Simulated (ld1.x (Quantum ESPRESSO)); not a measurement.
## Cutoff test, polonium (Po), TM

```
Element                 : Po (Z = 84)
Generator               : ld1.x (Quantum ESPRESSO) 7.5
Type                    : norm-conserving Troullier–Martins (Kleinman–Bylander form)
Functional              : PBE
Relativity              : scalar-relativistic
Frozen core             : [Xe] 4f14 5d10
Valence charge          : 6
Reference configuration : 6s2 6p4
Partial waves           : 6p (bound): rc 1.85 bohr; 6d channel at 0.35 Ry: rc 2.00 bohr; 6s (bound): rc 1.90 bohr
Local potential         : the s channel
Core correction         : a·sin(br)/r model core inside 1.70 bohr
```

The pseudo-atom Hamiltonian at the reference potential is diagonalised in spherical Bessel functions j_l(qr) that vanish at 20 bohr, with q² up to the cutoff. All-electron valence levels (Ry): 6p -0.4132, 6s -1.2430.

Problem. How do the lowest levels (Ry) of each channel move with the cutoff, and are there ghosts?

Solution.

| cutoff (Ry) | p #1 | p #2 | d #1 | s #1 | s #2 | f #1 | Σ f·Δε (mRy) |
| --- | --- | --- | --- | --- | --- | --- | --- |
| 8 | -0.3858 | 0.0249 | 0.0209 | -1.1819 | -0.0450 | 0.1110 | 231.9 |
| 10 | -0.3868 | 0.0248 | 0.0208 | -1.2147 | -0.0479 | 0.1110 | 162.1 |
| 15 | -0.3898 | 0.0247 | 0.0167 | -1.2271 | -0.0493 | 0.1110 | 125.3 |
| 21 | -0.4004 | 0.0242 | -0.0012 | -1.2321 | -0.0496 | 0.1110 | 72.8 |
| 25 | -0.4078 | 0.0238 | -0.0141 | -1.2363 | -0.0499 | 0.1110 | 35.0 |
| 30 | -0.4114 | 0.0236 | -0.0429 | -1.2408 | -0.0502 | 0.1110 | 11.5 |
| 40 | -0.4122 | 0.0236 | -0.1682 | -1.2425 | -0.0504 | 0.1110 | 5.2 |
| 50 | -0.4127 | 0.0236 | -0.5132 | -1.2427 | -0.0504 | 0.1110 | 2.7 |
| 55 | -0.4129 | 0.0235 | -0.8313 | -1.2428 | -0.0504 | 0.1110 | 1.5 |
| 60 | -0.4130 | 0.0235 | -1.3099 | -1.2429 | -0.0504 | 0.1110 | 0.9 |
| 80 | -0.4131 | 0.0235 | -3.3862 | -1.2430 | -0.0504 | 0.1110 | 0.4 |
| 400 | -0.4132 | 0.0235 | -4.4333 | -1.2430 | -0.0504 | 0.1110 | 0.0 |

Result: ghost state, extra bound levels that the all-electron valence spectrum of the same l lacks: d at -60.3 eV (a true bound ghost makes a file unfit for plane-wave use); 10 mRy is reached at 35 Ry and 1 mRy at 60 Ry.

Its largest configuration-test error is -464 meV.

The run behind this took 1.6 s of wall time on one thread (processor not recorded).
